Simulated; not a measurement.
# Reading a saddle point

A first-order saddle point of C2H10Si2, closed shell, PBE0-D4/def2-TZVP, with one imaginary mode of 1631i cm⁻¹:

Si1  (-0.481, 0.591, -0.280)
C2  (1.543, 0.406, 0.551)
C3  (-0.080, 0.385, -1.974)
H4  (1.106, 0.356, -0.722)
H5  (-0.718, 1.951, 0.281)
Si6  (-1.452, -1.124, 0.991)
H7  (1.105, 0.823, 1.466)
H8  (1.879, -0.613, 0.746)
H9  (2.390, 1.049, 0.294)
H10  (-0.262, -0.564, -2.467)
H11  (-0.020, 1.246, -2.631)
H12  (-1.125, -1.008, 2.438)
H13  (-2.928, -1.063, 0.819)
H14  (-0.957, -2.433, 0.489)
(Å)

Program: an electronic-structure code. Basis: def2-TZVPP and def2-QZVPP. Cores are frozen in the correlated methods. Extrapolation: Hartree–Fock as exp(−7.88 √X), correlation as X^−2.97.

(1) Which contacts change along the imaginary mode, and what lies on either side? (Judge from chemistry; the calculation decides.)

(2) Which side is lower, and how far does the saddle lie above each? (An estimate is asked for; the value comes from the calculation.)

The T1 diagnostic stays at or below 0.013. The restricted Hartree–Fock reference is unstable towards an unrestricted one at one or more of these structures.

## Answers

(1) By the calculation: The step is C₂H₁₀Si₂ (C[SiH](C)[SiH3]) → CH₆Si₂ ([CH2][SiH][SiH3]) + CH₄, with the molecules in contact on both sides. Shortening one way: C2–H4; lengthening the same way: Si1–C2, C3–H4.
```json
{"pair": "C2–H4", "one side (Å)": "3.32", "saddle (Å)": "1.35", "other side (Å)": "1.09"}
{"pair": "Si1–C2", "one side (Å)": "1.88", "saddle (Å)": "2.20", "other side (Å)": "4.25"}
{"pair": "C3–H4", "one side (Å)": "1.09", "saddle (Å)": "1.72", "other side (Å)": "3.27"}
```

(2) Computed: The side with Si1–C2, C3–H4 short is lower by 47.00 kcal/mol; the saddle lies 96.14 kcal/mol above it and 49.15 kcal/mol above the other (CCSD(T) at an estimated basis limit (MP2 extrapolated from triple and quadruple zeta, plus CCSD(T) − MP2 in triple zeta); electronic energies).

Labels in which every atom is bracketed show which atoms are joined, not bond orders.

For scale, one of the runs: CCSD(T)/def2-TZVPP, 286 basis functions, launched by `dft run in.yaml --threads 8 --pin off --events-out ev --progress --plain --max-ram 19148MiB`. The run took 80 s on 8 CPU threads of an Arm Neoverse V2 (shared host), with 8.2 GiB of host memory at its peak.
